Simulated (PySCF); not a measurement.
## Removing an electron from Mo(CS)(CO)5

Species: Mo(CS)(CO)5, C6MoO5S (singlet state).
Geometry (PBE0-D3(BJ)/def2-SVP, Å), atoms numbered from 1 in this order:
```
atom  x, y, z in Å
Mo1    0.0047   -0.0036   -0.0482
C2    -0.0181   -0.0155    1.9539
S3    -0.0414   -0.0241    3.5018
C4     0.0215    0.0104   -2.1341
O5     0.0284    0.0193   -3.2742
C6     2.0603   -0.0008    0.0021
O7     3.2000    0.0002    0.0521
C8    -2.0509   -0.0085   -0.0396
O9    -3.1915   -0.0127   -0.0146
C10    0.0014    2.0516   -0.0037
O11   -0.0020    3.1914    0.0445
C12    0.0081   -2.0598   -0.0269
O13    0.0101   -3.1999    0.0091
```

Level: CAM-B3LYP/def2-SVPD (PySCF). Frontier orbitals with their largest atomic shares (Löwdin; up to four atoms above 4 %):

```
orbital  ε (eV)                            main atoms
 HOMO−3  -11.47             S3 49 %, C2 36 %, Mo1 6 %
 HOMO−2   -8.25    Mo1 53 %, C8 6 %, C10 6 %, C12 6 %
 HOMO−1   -8.01                                     ?
   HOMO   -8.01                                     ?
   LUMO   -1.43     C2 32 %, S3 27 %, C4 13 %, O5 9 %
 LUMO+1   -1.43     C2 32 %, S3 27 %, C4 13 %, O5 9 %
 LUMO+2   -0.76  C6 12 %, C12 12 %, C8 12 %, C10 12 %
```

**Question.** What vertical ionisation energy does ΔSCF give, and how far is −ε(HOMO) from it?

**Answer.** ΔSCF: 8.34 eV (805 kJ/mol; threshold wavelength 149 nm); ⟨S²⟩ of the doublet left behind is 0.771, against 0.75 for a pure doublet. −ε(HOMO) is 8.01 eV, 0.33 eV below it. For the exact functional −ε(HOMO) would equal the first vertical ionisation energy; CAM-B3LYP (range-separated hybrid) falls short of its own ΔSCF value by 4 %.

**Question.** On which atoms does the HOMO lie?

**Answer.** HOMO: Mo1 46 %, S3 15 %, C2 8 %, C4 6 %; HOMO−1: Mo1 46 %, S3 15 %, C2 8 %, C4 6 %. These 2 orbitals lie within 0.02 eV of one another; within a degenerate set any mixture serves as well, and the shares of a single orbital can change with the mixture. The HOMO−2 lies 0.24 eV lower.

**Question.** And the vertical electron affinity, the fundamental gap, Mulliken's electronegativity and the hardness (with the factor ½)?

**Answer.** EA = 0.98 eV by ΔSCF (−ε(LUMO) = 1.43 eV). IE − EA = 7.36 eV against an orbital gap of 6.58 eV; (IE + EA)/2 = 4.66 eV; (IE − EA)/2 = 3.68 eV. Parr's electrophilicity index (IE + EA)²/[8(IE − EA)] is 1.48 eV.

**Question.** How many of the 10 lowest singlet excitations (vertical TDDFT, same level) lie below the ionisation energy?

**Answer.** All 10; they run from 3.09 to 4.21 eV.

**Question.** What total energies stand behind the ΔSCF value?

**Answer.** E(N) = -1070.40445 Eh and E(N − 1) = -1070.09796 Eh at the same geometry, 0.30649 Eh apart. With one more electron, E(N + 1) = -1070.44035 Eh.

Geometry: PBE0-D3(BJ)/def2-SVP; no solvent, vibrations or thermal averaging. Atoms past krypton carry effective core potentials; spin–orbit coupling is left out.

The run behind these numbers computed excited states and ΔSCF ions as well. Hardware: Arm Neoverse V1, one thread (shared host). Cost: 9.3 min (with the writing of density and orbital grids), 1.9 GiB resident at most.
